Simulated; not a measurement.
`F[SiH]1C=CO1` and `C1=C[SiH2]O1` differ in one atom or group.

PBE0-D4/def2-TZVP geometries, multiplicity 1.

| property | `F[SiH]1C=CO1` |
| --- | --- |
| HOMO energy (PBE0/def2-TZVPP) / eV | -7.35 |
| LUMO energy (PBE/def2-TZVPP) / eV | -1.56 |
| HOMO–LUMO gap (PBE/def2-TZVPP) / eV | 4.54 |
| HOMO energy (ωB97M-V/def2-TZVPP) / eV | -9.61 |
| zero-point energy (PBE0-D4/def2-TZVP) / kJ/mol | 126.3 |
| size of the dipole moment (ωB97M-V/def2-TZVPP) / D | 1.94 |

What does the change do to each property? (Best estimate.)

Computed: 
```
                                          property  `C1=C[SiH2]O1`  shift
                HOMO energy (PBE0/def2-TZVPP) / eV           -7.03   0.32
                 LUMO energy (PBE/def2-TZVPP) / eV           -1.15   0.41
               HOMO–LUMO gap (PBE/def2-TZVPP) / eV            4.67   0.13
             HOMO energy (ωB97M-V/def2-TZVPP) / eV           -9.29   0.32
    zero-point energy (PBE0-D4/def2-TZVP) / kJ/mol           138.9   12.6
size of the dipole moment (ωB97M-V/def2-TZVPP) / D            1.16  -0.78
```

Dipoles are sizes alone; their direction can turn.

Positive LUMOs are unbound, so they and the gaps depend on the basis.

Wall-clock times of runs on species here (8 atoms): PBE0-D4/def2-TZVPP single point (2 runs), 3 to 3.6 s each; PBE0-D4/def2-TZVP vibrational analysis (2 runs), 1.7 to 2.5 min each. They ran on 2 threads of Arm Neoverse V1. The hosts were shared, so the times are rough. The program was a development build.
